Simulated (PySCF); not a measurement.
Isomers of C11H7F, mass 158.053 u with the commonest isotopes. Level of theory: PBE0/pcSseg-1 in PySCF (dipole) on a GFN2-xTB geometry, gas phase. One conformer each, none proved a minimum here; rigid rotors.

Task: Order these by rotational constant B, smallest first.
A. `C#C[C@@H]1[C@H]2C=C[C@]1(C#C)C=C2F`
B. `C#C[C@H]1C=Cc2ccc(F)cc21`
C. `C#Cc1ccc(F)c2c1CC=C2`
D. `C#CCC#CC1=CC=CC(F)=C1`
E. `C#CC#Cc1ccc(C)cc1F`

Result: D (364.6 MHz), E (430.2 MHz), B (753.8 MHz), C (883.5 MHz), A (968.0 MHz).

Task: Order these by dipole moment, largest first.
A. `C#Cc1ccc(F)c2c1CC=C2`
B. `C#C[C@H]1C=Cc2ccc(F)cc21`
C. `C#CCC#Cc1cccc(F)c1`
D. `c1cc(C#CC#C)c(cc1C)F`

Result: D (2.76 D), B (1.76 D), A (1.58 D), C (1.25 D).

Task: Order these by rotational constant C, smallest first.
A. `C(#C)CC#Cc1cccc(c1)F`
B. `[C@H]12C(=C[C@](C#C)([C@@H]1C#C)C=C2)F`
C. `C1=Cc2c(F)ccc(C#C)c2C1`
D. `C#CC#Cc1ccc(C)cc1F`

Result: A (322.3 MHz), D (373.8 MHz), C (554.0 MHz), B (758.7 MHz).

| SMILES | point group | Ia (u·Å²) | Ib (u·Å²) | Ic (u·Å²) | κ | μa (D) | μb (D) | μc (D) |
| --- | --- | --- | --- | --- | --- | --- | --- | --- |
| C#CCC#Cc1cccc(F)c1 | Cs | 185.06 | 1386.14 | 1568.01 | -0.96 | 1.06 | 0.67 | 0.00 |
| C#CC#Cc1ccc(C)cc1F | – | 180.53 | 1174.66 | 1352.06 | -0.95 | 2.44 | 1.29 | 0.06 |
| C#Cc1ccc(F)c2c1CC=C2 | Cs | 343.25 | 572.02 | 912.16 | -0.28 | 1.20 | 1.03 | 0.00 |
| C#C[C@@H]1[C@H]2C=C[C@]1(C#C)C=C2F | C1 | 381.19 | 522.09 | 666.11 | -0.26 | 0.61 | 0.58 | 0.86 |
| C#C[C@H]1C=Cc2ccc(F)cc21 | C1 | 307.16 | 670.40 | 918.49 | -0.63 | 1.21 | 1.27 | 0.18 |

Run times: 5 timed runs behind this (PBE0/pcSseg-1 NMR shielding; inputs of 19 atoms) needed 46 to 77 s of wall time each (median 61 s), on one thread of Arm Neoverse V1 (where recorded). Some hosts were shared with other jobs, which can slow a run.
